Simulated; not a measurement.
# Worked example: the barrier

An elementary step of C$_{2}$H$_{10}$AlN, closed shell (CH₅Al ([CH3][AlH2]) + CH₅N ([CH3][NH2]) → CH₆AlN ([CH3][NH][AlH2]) + CH₄; bonds formed: C2–H5; dative contacts that become bonds: Al1–N6; bonds broken: Al1–C2, H5–N6). “Start” is the structure reached by relaxing down from the saddle towards the reactants; PBE0-D4/def2-TZVP structures. The saddle:

```xyz
14
angstrom
Al -0.5336 -0.9083 0.8590
C -0.7507 1.2439 1.0914
H -1.8249 -1.4296 0.0942
H -0.0496 -1.4761 2.2614
H 0.2399 0.6110 0.3202
N 0.9003 -0.4143 -0.2949
C 0.8001 -0.4280 -1.7441
H -1.5765 0.9136 1.7443
H -1.2167 1.8748 0.3316
H -0.1060 1.8531 1.7285
H 1.8486 -0.5605 0.0247
H -0.2109 -0.1338 -2.0384
H 0.9820 -1.4212 -2.1689
H 1.4980 0.2752 -2.2090
```

Program: an electronic-structure code. Basis: def2-TZVPP and def2-QZVPP. Cores are frozen in the correlated methods.

Energies in eV:

| quantity | saddle | start |
| --- | --- | --- |
| Hartree–Fock, triple zeta (X = 3) | -10283.98233 | -10286.02105 |
| Hartree–Fock, quadruple zeta (X = 4) | -10284.37799 | -10286.40636 |
| MP2 correlation, X = 3 | -19.11483 | -18.57493 |
| MP2 correlation, X = 4 | -20.33965 | -19.78954 |
| CCSD(T) correlation, X = 3 | -21.23057 | -20.77521 |

Task: Work out the barrier at the basis limit: extrapolate Hartree–Fock as E(X) = E∞ + A exp(−7.88 √X) and the MP2 correlation as E(X) = E∞ + B X^−2.97 (the exponents that Neese and Valeev fitted for def2-TZVPP and QZVPP), then add CCSD(T) − MP2 in triple zeta.

Result: Each step is linear, so take the differences first (saddle − start): Hartree–Fock 2.03872 (X = 3) and 2.02837 (X = 4); MP2 correlation -0.53990 and -0.55011; CCSD(T) correlation -0.45536.
Two points give E∞ = E(4) + w [E(4) − E(3)], with w = 1/(exp(7.88 (2 − √3)) − 1) = 0.1377 for Hartree–Fock and w = 1/((4/3)^2.97 − 1) = 0.7407 for the correlation.
Hartree–Fock: 2.02837 + 0.1377 × (-0.01035) = 2.0269 eV.
MP2 correlation: -0.55011 + 0.7407 × (-0.01021) = -0.5577 eV.
CCSD(T) − MP2: -0.45536 − (-0.53990) = 0.0845 eV.
Sum: 2.0269 + (-0.5577) + 0.0845 = 1.5537 eV, or 35.83 kcal/mol. Plain CCSD(T) in triple zeta gives 1.5834 eV, so the larger basis shifts the result by -0.0297 eV.

No T1 diagnostic of these runs exceeds 0.012.

The step is the kind of exchange with an N–H group that builds nitride films in atomic layer and chemical vapour deposition.

Labels in which every atom is bracketed show which atoms are joined, not bond orders.

For scale, one of the runs: CCSD(T)/def2-TZVPP, 275 basis functions, launched by `dft run in.yaml --threads 4 --pin off --events-out ev --progress --plain --max-ram 9574MiB`. Hardware: 4 CPU threads of an Arm Neoverse V2, shared host. Wall time 2.6 min; peak host memory 7.4 GiB.
